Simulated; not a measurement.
Species: neutral thorium. Configuration: [Rn] 5f0.5 6d2 7s1.5 (fractional occupations, a model configuration).

Method: scalar-relativistic Kohn-Sham, PBE, spin-unpolarised, spherical densities, finite nucleus; Fermi nuclear charge, rms radius 5.7848 fm; computed with a radial shooting solver on a logarithmic mesh with Libxc functionals.

Energy parts (eV):
part                       energy
total                  -719290.57
kinetic                 837478.73
electron-nucleus      -1813326.29
Hartree                 268894.32
exchange-correlation    -12337.34

Orbitals (lengths in bohr, moments of r in powers of bohr):
orbital  occ.  eigenvalue (eV)      <r^2>       <r^4>
1s          2        -109907.6  0.0002786   2.202e-07
2s          2        -20381.13   0.004174  0.00003048
2p          6        -17068.22   0.003689  0.00002714
3s          2        -5106.418    0.02673    0.001077
3p          6        -4180.811    0.02843    0.001264
3d         10        -3347.480    0.02364   0.0009741
4s          2        -1281.767     0.1242     0.02208
4p          6        -978.9438     0.1442     0.03038
4d         10        -663.9283     0.1581     0.03861
4f         14        -326.6548     0.1610     0.04686
5s          2        -280.1326     0.5440      0.4156
5p          6        -187.9017     0.6918      0.6852
5d         10         -88.3592     0.9835       1.471
5f        0.5          -2.0276      3.753       40.86
6s          2         -44.0069      2.666       10.20
6p          6         -21.9211      4.063       24.77
6d          2          -2.4547      13.34       348.4
7s        1.5          -4.0583      19.89       612.7

The highest occupied level is 5f at -2.028 eV. Summed over all electrons, <r^2> = 108.6 bohr^2, which gives a Langevin (diamagnetic) susceptibility term of -86 x 10^-6 cm^3/mol. The density falls to 0.001 e/bohr^3 at r = 5.42 bohr. The electron density at the nucleus is 5.728e+06 e/bohr^3 (large components only).

The run behind this took 0.18 s on one thread (processor not recorded).
